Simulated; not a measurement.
Pu XXV, 70 electrons, occupied as [Xe] 4f14 5d2.

All-electron calculation, non-relativistic Kohn-Sham, PBE, spin-polarised, spherical densities, point nucleus; open shells are filled with parallel spins first (spin-orbit coupling, left out, can overturn this in heavy ions); relativity is left out, which matters for an element this heavy. Program: a radial shooting solver on a logarithmic mesh with Libxc functionals.

Energy parts (eV):
total: -729177.70
kinetic: 729060.62
electron-nucleus: -1688187.07
Hartree: 241582.31
exchange-correlation: -11633.57

Orbitals (lengths in bohr, moments of r in powers of bohr):
orbital  occ.  eigenvalue (eV)  <1/r>
1s up       1        -105638.6  93.44
1s down     1        -105638.5  93.44
2s up       1        -18887.06  22.18
2s down     1        -18886.37  22.18
2p up       3        -18306.22  22.23
2p down     3        -18305.69  22.23
3s up       1        -5221.404  8.757
3s down     1        -5221.094  8.757
3p up       3        -4936.417  8.723
3p down     3        -4936.118  8.723
3d up       5        -4404.903  8.677
3d down     5        -4404.440  8.677
4s up       1        -1745.949  4.003
4s down     1        -1745.475  4.004
4p up       3        -1613.154  3.931
4p down     3        -1612.632  3.931
4d up       5        -1365.647  3.789
4d down     5        -1365.002  3.790
4f up       7        -1022.489  3.572
4f down     7        -1021.820  3.574
5s up       1        -776.4157  2.004
5s down     1        -772.9301  2.006
5p up       3        -720.2885  1.940
5p down     3        -716.7788  1.942
5d up       2        -619.1259  1.811
5d down     0        -615.6244  1.812
6s up       0        -439.5275  1.185
6s down     0        -437.7823  1.182
6p up       0        -413.1651  1.147
6p down     0        -411.4796  1.145

The highest occupied level is 5d up at -619.13 eV. Virial ratio -V/T = 2.00016. The spin density at the nucleus is -3.064 e/bohr^3 (1s -0.146, 2s -0.605, 3s -0.678, 4s 0.146, 5s -1.782). The density falls to 0.001 e/bohr^3 at r = 1.64 bohr. For comparison, the ionisation energy in NIST's Atomic Spectra Database is 637 eV (theoretical). In exact Kohn-Sham theory the highest level is minus the ionisation energy; the functional's error, spin-orbit coupling or QED terms that a run lacks, the filling of open shells and the uncertainty of a tabulated value can all part the two. Summed over all electrons, <r^2> = 10.27 bohr^2, which gives a Langevin (diamagnetic) susceptibility term of -8.14 x 10^-6 cm^3/mol. Spin moment in Bohr magnetons: 2.

Timing: the run behind this took 0.23 s of wall time on one thread (processor not recorded).
